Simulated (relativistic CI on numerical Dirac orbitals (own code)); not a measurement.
Electric-dipole lines of Ra XLIV

These numbers are calculated, not measured: Dirac-Coulomb-Breit CI, KLI orbitals optimised for each configuration, a model potential for QED, unscaled Slater integrals (own radial code, finite nucleus).

Configurations in the expansion (outside the closed core [Ar] 3d10): 4s2 4p6 4d9, 4s2 4p6 4d8 4f, 4s2 4p5 4d10, 4s 4p6 4d10, 4s2 4p5 4d9 4f, 4s 4p6 4d9 4f, 4s2 4p6 4d8 5s, 4s2 4p6 4d7 4f 5s, 4s2 4p6 4d8 5p, 4s2 4p6 4d8 5d, 4s2 4p5 4d9 5s. Double excitations out of closed p, d and f shells are left out; levels of such configurations are missing from the list, as are those of other unlisted configurations, and high levels can miss mixing partners.

| λ vac (nm) | Lower | Upper | A (s⁻¹) | gf | Branching (%) |
| --- | --- | --- | --- | --- | --- |
| 2.6470 | 4s2 4p6 4d9 2D_3/2 [2] | 4s2 4p5 4d10 2P°_1/2 [85] | 1.13e+13 | 2.38e+00 | 100.0 |
| 2.6886 | 4s2 4p6 4d8 4f 2K°_15/2 [50] | 4s2 4p5 4d9 4f 2I_13/2 [196] | 5.05e+12 | 7.66e+00 | 63.1 |
| 2.6916 | 4s2 4p6 4d8 4f 2K°_13/2 [37] | 4s2 4p5 4d9 4f 2I_11/2 [184] | 5.03e+12 | 6.56e+00 | 63.4 |
| 2.9863 | 4s2 4p5 4d10 2P°_3/2 [10] | 4s 4p6 4d10 2S_1/2 [164] | 5.72e+12 | 1.53e+00 | 45.1 |
| 3.2023 | 4s2 4p6 4d8 4f 4P°_3/2 [4] | 4s2 4p5 4d9 4f 2D_5/2 [159] | 1.58e+12 | 1.46e+00 | 15.4 |
| 3.2745 | 4s2 4p5 4d10 2P°_3/2 [10] | 4s2 4p5 4d9 4f 2D_5/2 [159] | 4.24e+12 | 4.09e+00 | 41.3 |
| 3.2787 | 4s2 4p5 4d10 2P°_3/2 [10] | 4s2 4p5 4d9 4f 2P_3/2 [158] | 3.76e+12 | 2.43e+00 | 40.1 |
| 3.4453 | 4s2 4p6 4d9 2D_5/2 [1] | 4s2 4p6 4d8 4f 2P°_3/2 [74] | 8.44e+12 | 6.00e+00 | 100.0 |
| 3.4579 | 4s2 4p6 4d9 2D_5/2 [1] | 4s2 4p6 4d8 4f 2F°_7/2 [73] | 7.50e+12 | 1.08e+01 | 100.0 |
| 3.4681 | 4s2 4p6 4d9 2D_3/2 [2] | 4s2 4p6 4d8 4f 2F°_5/2 [84] | 7.68e+12 | 8.31e+00 | 100.0 |
| 3.4690 | 4s2 4p6 4d9 2D_5/2 [1] | 4s2 4p6 4d8 4f 2D°_5/2 [72] | 7.47e+12 | 8.09e+00 | 100.0 |
| 3.5159 | 4s2 4p6 4d9 2D_3/2 [2] | 4s2 4p6 4d8 4f 2D°_3/2 [83] | 7.05e+12 | 5.22e+00 | 100.0 |
| 3.8409 | 4s2 4p6 4d9 2D_3/2 [2] | 4s2 4p6 4d8 4f 2P°_1/2 [78] | 2.06e+12 | 9.12e-01 | 100.0 |
| 4.1849 | 4s2 4p6 4d8 4f 2H°_11/2 [20] | 4s2 4p5 4d9 4f 2G_9/2 [122] | 1.08e+12 | 2.82e+00 | 47.9 |
| 4.1976 | 4s2 4p6 4d8 4f 4I°_15/2 [14] | 4s2 4p5 4d9 4f 4H_13/2 [117] | 2.05e+12 | 7.59e+00 | 79.8 |
| 4.1980 | 4s2 4p6 4d8 4f 4F°_5/2 [3] | 4s2 4p5 4d9 4f 4D_3/2 [100] | 8.66e+11 | 9.15e-01 | 46.9 |
| 4.2063 | 4s2 4p6 4d8 4f 2I°_13/2 [6] | 4s2 4p5 4d9 4f 4H_11/2 [107] | 1.96e+12 | 6.24e+00 | 79.5 |
| 4.2148 | 4s2 4p6 4d8 4f 4H°_13/2 [18] | 4s2 4p5 4d9 4f 4G_11/2 [118] | 1.54e+12 | 4.92e+00 | 63.9 |
| 4.2184 | 4s2 4p6 4d8 4f 2H°_9/2 [13] | 4s2 4p5 4d9 4f 2G_7/2 [116] | 1.16e+12 | 2.47e+00 | 54.8 |
| 4.2252 | 4s2 4p6 4d8 4f 4G°_11/2 [23] | 4s2 4p5 4d9 4f 2G_9/2 [126] | 1.13e+12 | 3.02e+00 | 52.9 |
| 4.2322 | 4s2 4p6 4d8 4f 4F°_7/2 [5] | 4s2 4p5 4d9 4f 4F_5/2 [99] | 8.83e+11 | 1.42e+00 | 50.0 |
| 4.2329 | 4s2 4p6 4d8 4f 4H°_11/2 [9] | 4s2 4p5 4d9 4f 2G_9/2 [109] | 1.32e+12 | 3.55e+00 | 66.2 |
| 4.2360 | 4s2 4p6 4d8 4f 4G°_9/2 [8] | 4s2 4p5 4d9 4f 2F_7/2 [105] | 8.36e+11 | 1.80e+00 | 50.8 |
| 4.2702 | 4s2 4p6 4d8 4f 4G°_9/2 [8] | 4s2 4p5 4d9 4f 2F_7/2 [101] | 6.61e+11 | 1.45e+00 | 43.8 |
| 4.3349 | 4s2 4p6 4d8 4f 2K°_13/2 [37] | 4s2 4p5 4d9 4f 2I_11/2 [134] | 1.21e+12 | 4.08e+00 | 67.1 |
| 4.4615 | 4s2 4p6 4d8 4f 4G°_9/2 [8] | 4s2 4p5 4d9 4f 4G_9/2 [90] | 5.10e+11 | 1.52e+00 | 63.2 |
| 4.4696 | 4s2 4p6 4d8 4f 4H°_11/2 [9] | 4s2 4p5 4d9 4f 4H_11/2 [93] | 4.54e+11 | 1.63e+00 | 71.0 |
| 4.4870 | 4s2 4p6 4d8 4f 2H°_9/2 [13] | 4s2 4p5 4d9 4f 2H_9/2 [97] | 7.17e+11 | 2.16e+00 | 60.2 |
| 4.5375 | 4s2 4p6 4d8 4f 2I°_13/2 [6] | 4s2 4p5 4d9 4f 2I_13/2 [88] | 4.77e+11 | 2.06e+00 | 79.2 |
| 4.5812 | 4s2 4p6 4d8 4f 4I°_15/2 [14] | 4s2 4p5 4d9 4f 4I_15/2 [92] | 4.62e+11 | 2.32e+00 | 78.4 |

Terms are leading LS components. Brackets give the number of a level in order of energy, since labels repeat. The list gives strong lines, with weight on those to low levels, without lines whose two gauges differ by over a factor of 2.5, among the lowest 200 of 793 levels, so that lines to higher ones, which can be the strongest, are missing. Levels whose partners in the same complex of configurations lie outside the list can be far off, and so can their lines. Rates are taken at the computed energies, electric ones in the length gauge.

At this charge energies of transitions that change n are usually good to better than 1 %, and those within a shell (Δn = 0) to a few per cent.

LS names give the leading component of a level, which can be under half, so a name can repeat, a term be missing and a line seem to break the LS rules.

The calculation behind this took 0.56 s (wall time) on one thread of Intel Xeon 6975P-C (Granite Rapids). The host was shared with other jobs, which can slow a run.
